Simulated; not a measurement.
Valence configurations of the radon ion Rn3+. Calculated with a radial shooting solver on a logarithmic mesh with Libxc functionals: non-relativistic Kohn-Sham, r2SCAN, spin-polarised, spherical densities, point nucleus; open shells are filled with parallel spins first (spin-orbit coupling, left out, can overturn this in heavy ions); meta-GGA in the generalised Kohn-Sham scheme; relativity is left out, which matters for an element this heavy. Order these by energy: [Xe] 4f14 5d10 6s1 6p4; [Xe] 4f14 5d8 6s2 6p5; [Xe] 4f14 5d7 6s2 6p6; [Xe] 4f13 5d8 6s2 6p6; [Hg] 6p3; [Xe] 4f13 5d10 6s2 6p4; [Xe] 4f14 5d9 6s2 6p4; [Xe] 4f14 5d9.5 6s2 6p3.5.

Answer. From the lowest, in eV above it: [Hg] 6p3 0.000; [Xe] 4f14 5d10 6s1 6p4 10.658; [Xe] 4f14 5d9.5 6s2 6p3.5 25.888; [Xe] 4f14 5d9 6s2 6p4 52.365; [Xe] 4f14 5d8 6s2 6p5 107.23; [Xe] 4f14 5d7 6s2 6p6 164.75; [Xe] 4f13 5d10 6s2 6p4 254.49; [Xe] 4f13 5d8 6s2 6p6 372.94. NIST lists [Hg] 6p3 as the ground configuration; this level of theory agrees among the configurations tried. The energies are those of spherical high-spin densities, not of single terms. Relativity is left out, which favours d and f over s occupation in heavy atoms.

Timing: 8 timed runs behind this needed 0.19 to 0.21 s of wall time each (median 0.2 s), on one thread (processor not recorded).
